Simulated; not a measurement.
Results of a calculation; reference values are marked as such.
The hassium ion Hs2+ inside a hard spherical wall (all orbitals vanish at R), configuration held at [Rn] 5f14 6d5 7s1 and not refilled when levels cross. Code: a radial shooting solver on a logarithmic mesh with Libxc functionals. Model: scalar-relativistic Kohn-Sham, LDA (Slater exchange, Perdew-Wang correlation), spin-unpolarised, spherical densities, point nucleus. Eigenvalues in eV, with the zero of energy where the potential of the charges vanishes at infinity; a dash marks a level that is unbound or too diffuse for the functional's potential to be trusted. A positive occupied level is held by the wall or, in an anion where self-interaction has pushed it up, behind a barrier. The pressure on the wall is -dE/dV.

\begin{tabular}{lrrrrrrrrr}
R (bohr) & E (hartree) & kinetic (hartree) & e(6p) & e(5f) & e(7s) & e(6d) & e(7p, empty) & e(7d, empty) & pressure (GPa) \\ \hline
free & -42603.3424 & 55417.448 & -66.679 & -62.505 & -24.292 & -23.318 & -14.189 & -6.675 & 0 \\
20 & -42603.3424 & 55417.448 & -66.679 & -62.505 & -24.292 & -23.318 & -14.189 & -6.675 & < 0.0001 \\
12 & -42603.3424 & 55417.447 & -66.679 & -62.505 & -24.292 & -23.318 & -14.189 & -6.648 & < 0.0001 \\
6 & -42603.3388 & 55417.492 & -66.560 & -62.379 & -24.169 & -23.210 & -13.587 & -2.895 & 0.485 \\
5 & -42603.3147 & 55417.716 & -66.058 & -61.835 & -23.572 & -22.738 & -11.862 & 2.200 & 5.18 \\
4 & -42603.1442 & 55418.877 & -64.039 & -59.585 & -20.554 & -20.643 & -5.398 & 15.789 & 56.2 \\
3.5 & -42602.8162 & 55420.736 & -61.575 & -56.768 & -15.916 & -17.744 & 3.174 & 30.651 & 198 \\
3 & -42601.8989 & 55425.437 & -56.872 & -51.351 & -5.132 & -11.523 & 21.220 & 58.155 & 780 \\
2.5 & -42599.0359 & 55439.115 & -46.628 & -40.085 & 22.117 & 3.183 & 62.158 & 113.72 & 3720 \\
2 & -42588.3946 & 55486.138 & -18.471 & -13.441 & 99.701 & 43.753 & 166.05 & 241.59 & 23500 \\
\end{tabular}

Time and hardware: 10 timed runs behind this needed 0.25 to 0.29 s of wall time each (median 0.28 s), on one thread (processor not recorded).
